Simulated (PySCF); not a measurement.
Species: CH3N2OSi (doublet state).
SMILES with atom numbers: `[N:1]#[C:2][Si@H:3]([NH:4])[OH:5]` (hydrogens: H6 on Si3; H7 on N4; H8 on O5)

Structure used (GFN2-xTB), in Å, numbered top down from 1:
```xyz
8
CH3N2OSi angstrom
N     -1.6453    2.0150    0.4365
C     -0.9414    1.1556    0.1800
Si     0.2544   -0.2563   -0.2958
N     -0.5326   -1.5729    0.3571
O      1.6370   -0.0628    0.5188
H      0.4495    0.0019   -1.7238
H     -1.3177   -2.0353   -0.0691
H      2.1052    0.7642    0.5718
```

The hyperfine couplings belong to this conformer and change with its torsions.

Computed, not measured: UKS B3LYP, pcH-1 on C H N O Si, non-relativistic, mean-field spin-orbit, GIAO in PySCF. One conformer (not necessarily the lowest) at the GFN2-xTB geometry, without solvent, vibrations or thermal averaging. The geometry wasn't refined by DFT: couplings that depend on bond lengths, twists or pyramidal angles can differ widely from those at the functional's own minimum. Stability of the SCF solution: not tested.

Give the principal g shifts and their parts.

```json
{"Δg (ppt)": "relativistic mass correction", "1": "-0.20", "2": "-0.20", "3": "-0.20"}
{"Δg (ppt)": "gauge correction", "1": "0.00", "2": "0.04", "3": "0.04"}
{"Δg (ppt)": "orbital Zeeman/spin–orbit", "1": "0.08", "2": "1.46", "3": "9.78"}
{"Δg (ppt)": "total", "1": "-0.12", "2": "1.30", "3": "9.62"}
```

So g = 2.00220, 2.00362, 2.01194 and g_iso = 2.00592; the tensor is close to axial: the two nearest values differ by 15 % of g3 − g1. 

Average each term over the three axes. Which is largest in size?

The orbital-Zeeman/spin–orbit term 3.77, the mass correction -0.20 and the gauge correction 0.02 ppt, for a total of 3.60 ppt. The orbital-Zeeman/spin–orbit term is the largest in size. The mass correction is the same along every axis, so the anisotropy comes from the other two: their spans along these axes are 0.04 (gauge) and 9.70 ppt (orbital Zeeman/spin–orbit).

What effective moment and Curie constant follow for a powder?

With the mean of g² = 4.0237 and S(S+1) = 0.75: μ_eff = √(⟨g²⟩S(S+1)) = 1.737 μB and χT = 0.12505·⟨g²⟩·S(S+1) = 0.377 cm³ K/mol (cgs; spin-Hamiltonian part alone).

At 9.783 GHz, how far is the centre of the isotropic spectrum from where a free electron (g = 2.002319) resonates?

B = hν/(g μB) with μB/h = 13.99624 MHz/mT gives 349.08 mT for the free electron and 348.46 mT at g_iso, 0.63 mT lower.

In a frozen sample, at which fields do the three g values resonate at 9.5, 34, 94 and 263 GHz (hyperfine left aside), and which band first spreads them over more than twice a line width of 0.3 mT?

```tsv
band	GHz	B(g3) mT	B(g2) mT	B(g1) mT	spread mT
X	9.5	337.36	338.76	339.00	1.64
Q	34.0	1207.40	1212.42	1213.28	5.88
W	94.0	3338.11	3351.98	3354.36	16.24
J	263.0	9339.61	9378.42	9385.06	45.45
```

The spread grows in proportion to the frequency. X band is the first where it exceeds 0.6 mT.

The largest Mulliken spin population is on N4 (+0.97).

The HOMO–LUMO gaps are 8.41 eV among the α and 3.65 eV among the β orbitals.

The PySCF run behind this (8 atoms in its input) took 17 s of wall time on one thread of Arm Neoverse V2, with a peak memory of 0.64 GiB. The host was shared, so the time is rough.
